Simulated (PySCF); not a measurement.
Isomers of C8H11 (doublet state), one GFN2-xTB conformer each. Single-point energies are computed at B3LYP/pcH-1 (PySCF, gas phase, no added dispersion term), electronic only. GFN2-xTB treats the open shell by occupation alone, and not every SCF solution was tested for stability.

| SMILES | GFN2-xTB relative energy (kJ/mol) |
| --- | --- |
| [CH]1C[C@@H]2[C@H]1[C@@H]2C1CC1 | 213.1 |
| CC1=C[C@@H]2C[CH][C@H]1C2 | 54.5 |
| CCC1=C[CH]C=CC1 | 0.0 |
| [CH2]C[C@@]12C=CC[C@@H]1C2 | 150.0 |
| CCC1=[C]CC=CC1 | 158.9 |
| CCC1=CC[C]=CC1 | 159.0 |
| [CH]1CC=C[C@@H]1C1CC1 | 135.2 |
| C[CH]C1=CCC=CC1 | 55.8 |

Conformers: `[CH:1]1[CH2:2][C@@H:3]2[C@H:4]1[C@@H:5]2[CH:6]1[CH2:7][CH2:8]1` (doublet state) with C4–C5–C6–C7 -166°; `[CH3:1][CH2:2][C:3]1=[CH:4][CH:5][CH:6]=[CH:7][CH2:8]1` (doublet state) with C1–C2–C3–C4 107°; `[CH2:1][CH2:2][C@@:3]12[CH:4]=[CH:5][CH2:6][C@@H:7]1[CH2:8]2` (doublet state) with H–C1–C2–C3 -151° and 32°, C1–C2–C3–C4 68°; `[CH3:1][CH2:2][C:3]1=[C:4][CH2:5][CH:6]=[CH:7][CH2:8]1` (doublet state) with C1–C2–C3–C4 4°; `[CH3:1][CH2:2][C:3]1=[CH:4][CH2:5][C:6]=[CH:7][CH2:8]1` (doublet state) with C1–C2–C3–C4 -106°; `[CH:1]1[CH2:2][CH:3]=[CH:4][C@@H:5]1[CH:6]1[CH2:7][CH2:8]1` (doublet state) with C4–C5–C6–C7 158°; `[CH3:1][CH:2][C:3]1=[CH:4][CH2:5][CH:6]=[CH:7][CH2:8]1` (doublet state) with C1–C2–C3–C4 180°.

**Question.** What does B3LYP/pcH-1 give for the same structures?

**Answer.** 
```
                         SMILES  B3LYP/pcH-1 E (Eh)  B3LYP/pcH-1 (kJ/mol)  GFN2-xTB (kJ/mol)  point group
                CCC1=C[CH]C=CC1          -311.45232                   0.0                0.0           C1
                C[CH]C1=CCC=CC1          -311.43326                  50.0               55.8           Cs
      CC1=C[C@@H]2C[CH][C@H]1C2          -311.40549                 123.0               54.5           C1
                 CCC1=[C]CC=CC1          -311.39412                 152.8              158.9      near Cs
                 CCC1=CC[C]=CC1          -311.39271                 156.5              159.0           C1
          [CH]1CC=C[C@@H]1C1CC1          -311.38788                 169.2              135.2            –
     [CH2]C[C@@]12C=CC[C@@H]1C2          -311.38365                 180.3              150.0           C1
[CH]1C[C@@H]2[C@H]1[C@@H]2C1CC1          -311.33483                 308.5              213.1           C1
```

Both levels put the same isomer lowest; measured from each level's own lowest isomer, the values differ by up to 95.4 kJ/mol ([CH]1C[C@@H]2[C@H]1[C@@H]2C1CC1: 213.1 against 308.5). As drawn, the highest has a three-membered ring and a four-membered ring, which the lowest lacks. Neighbours under 21 kJ/mol apart (CCC1=[C]CC=CC1 and CCC1=CC[C]=CC1; CCC1=CC[C]=CC1 and [CH]1CC=C[C@@H]1C1CC1; [CH]1CC=C[C@@H]1C1CC1 and [CH2]C[C@@]12C=CC[C@@H]1C2) can change places with a better method, another conformer or zero-point energy.

Cost: 8 timed runs behind this (inputs of 19 atoms) took 60 s to 3.5 min of wall time each (median 1.7 min), on one thread of AMD EPYC or Intel Xeon at 2.5 GHz (where recorded). Some hosts were shared with other jobs.
